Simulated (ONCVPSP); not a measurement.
# Building the ONCV potential for californium (PBE, scalar-relativistic).

californium (Cf), optimised norm-conserving Vanderbilt (ONCV), made with ONCVPSP 4.0.1 (PBE, scalar-relativistic). Core [Xe] 4f14 5d10, reference 5f10 6s2 6p6 7s2. Waves: 6s+7s: rc 2.40 bohr, ncon 4, nbas 7, qcut 4.9 1/bohr, 2 projectors; 6p: rc 2.40 bohr, ncon 3, nbas 7, qcut 5.2 1/bohr, 1 projector; d scattering state at 0.33 Ha: rc 2.55 bohr, ncon 5, nbas 9, qcut 3.7 1/bohr, 2 projectors, debl 0.8 Ha; 5f: rc 1.15 bohr, ncon 4, nbas 9, qcut 10.8 1/bohr, local. Local part: the f channel. Core correction: Teter function, fcfact 4.25, rcfact 0.98.

In the d channel the program set the typed energies aside and used 0.050, 0.850 Ha.

- Cutoffs needed: 79 Ha and 246 Ha (the cutoffs (Ha) at which the residual kinetic energy of the hardest occupied pseudo-wave falls to 1 and 0.1 mHa per electron)
- Ghost test: ghosts flagged at negative energy: s at -302.6 eV, p at -120.1 eV; GHOST(+) flagged for d at 50.6 eV; a true bound ghost makes a file unfit for plane-wave use
- Largest excitation error: +49 meV (all-electron minus pseudo) for 5f9 6s2 6p6 7s0, out of 4 test configurations
- rms error of d²Exc/dni dnj: 4.55 mHa without and 3.13 mHa with the model core

Cost: the ONCVPSP run behind this needed 6.4 s on one thread (processor not recorded).
